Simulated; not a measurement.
Reactions of CH₆FGaGe (`[CH3][GaH][GeH2][F]`).

Calculated with an electronic-structure code (gas phase, PBE0-D4/def2-TZVP geometries, no zero-point term in ΔE). CBS: MP2 limit from def2 TZ/QZ plus the TZ coupled-cluster correction, frozen cores. This one scheme is used for every species. DFT in def2-TZVPP. For Br, Ga, Ge outer-core shells are correlated without core-valence functions, which leaves a few kJ/mol of doubt a bond. Scalar relativity is left out up to krypton. One conformer a species, not always the lowest.

| reaction | HF/CBS(def2) (kJ/mol) | B2PLYP (kJ/mol) | CCSD(T)/CBS(def2) (kJ/mol) |
| --- | --- | --- | --- |
| `[CH3][GaH][GeH2][F]` + SiH₄ → `[F][GeH2][SiH3]` + `[CH3][GaH2]` | 25 | 29 | 28 |
| `[CH3][GaH][GeH2][F]` + `OCF` → `[CH3][GaH][O]CF` + `[F][GeH3]` | -53 | -45 | -42 |
| `[CH3][GaH][GeH2][F]` + `BBr` → `[F][GeH2][Br]` + `[BH2][GaH][CH3]` | 44 | 58 | 57 |
| `[CH3][GaH][GeH2][F]` + CH₃NH₂ → `C[NH][GaH][CH3]` + `[F][GeH3]` | -20 | -20 | -23 |
| `[CH3][GaH][GeH2][F]` + `O[Si]S` → `CS[Si]O` + `[F][GeH2][GaH2]` | 34 | 41 | 43 |
| `[CH3][GaH][GeH2][F]` + NH₃ → `[CH3][GaH][NH2]` + `[F][GeH3]` | -27 | -20 | -20 |
| `[CH3][GaH][GeH2][F]` + `C=C(N)N` → `C=C(N)NC` + `[F][GeH2][GaH2]` | 62 | 73 | 77 |
| `[CH3][GaH][GeH2][F]` + H₂O → `[OH][GeH2][F]` + `[CH3][GaH2]` | -27 | -9 | -1 |
| `[CH3][GaH][GeH2][F]` + `N[SiH](N)Cl` → `[CH3][GaH][NH2]` + `N[SiH](Cl)[GeH2][F]` | 56 | 45 | 41 |
| `[CH3][GaH][GeH2][F]` + H–F → `[F][GeH2][F]` + `[CH3][GaH2]` | -64 | -38 | -26 |

Largest T1 diagnostic: 0.015, for `O[Si]S`.

Wall times of runs on species here (2 to 13 atoms): PBE0-D4/def2-TZVPP single point (25 runs), 0.15 to 5.5 s each; PBE0-D4/def2-TZVP vibrational analysis (20 runs), 0.8 s to 2.4 min each. They ran on 2 to 4 threads of various AMD EPYC, Arm Neoverse and Intel Xeon processors (where recorded). Some hosts were shared with other jobs. The program was a development build.
